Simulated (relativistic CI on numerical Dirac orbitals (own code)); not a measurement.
## One change at a time: Pa37+

Base calculation: Dirac-Coulomb-Breit CI, KLI orbitals optimised for each configuration, a model potential for QED, unscaled Slater integrals.

CI space (outside the closed core [Ar] 3d10 4p6): 4s2.4d10.4f8, 4s2.4d9.4f9, 4s2.4d10.4f7.5s, 4s2.4d8.4f10, 4s2.4d10.4f6.5s2, 4s.4d10.4f9, 4s2.4d10.4f7.6s, 4d10.4f10, 4s2.4d10.4f7.7s, 4s.4d10.4f7.5s2. Levels of other configurations are missing.

Variants: (1) P86 correlation estimate; (2) QED terms removed; (3) one mean potential for all configurations. Shifts of the energy above 4s2.4d10.4f8 7F_6, in cm⁻¹, for the lowest level and the first level of each name with at least 55 % of one term (blank where a level changes its place among those of its configuration and J or its character, or is not in the variant):

```
             Level      Base  Δ(1)    Δ(2)    Δ(3)
 4s2.4d10.4f8 7F_6       0.0   0.0     0.0     0.0
 4s2.4d10.4f8 7F_5   59953.1  -0.3  -311.5  -275.7
4s2.4d10.4f8 3O_12  222247.3  -2.4  -554.0  -288.9
4s2.4d10.4f8 3M_10  241066.2  -1.6  -554.1  -233.1
```

At this charge energies of transitions that change n are usually good to better than 1 %, and those within a shell (Δn = 0) to a few per cent. Terms inside the open d or f shell come out 10 to 20 % too wide with unscaled integrals.

Ionisation energy from the two ground configurations alone: base 1607.48 eV; P86 correlation estimate 1609.71 eV. The NIST ASD value (theoretical) is 1600 eV.

LS names give the leading component of a level, which can be under half, so a name can repeat, a term be missing and a line seem to break the LS rules.

Cost: 4 timed runs behind this needed 27 to 32 s of wall time each, on one thread (processor not recorded).
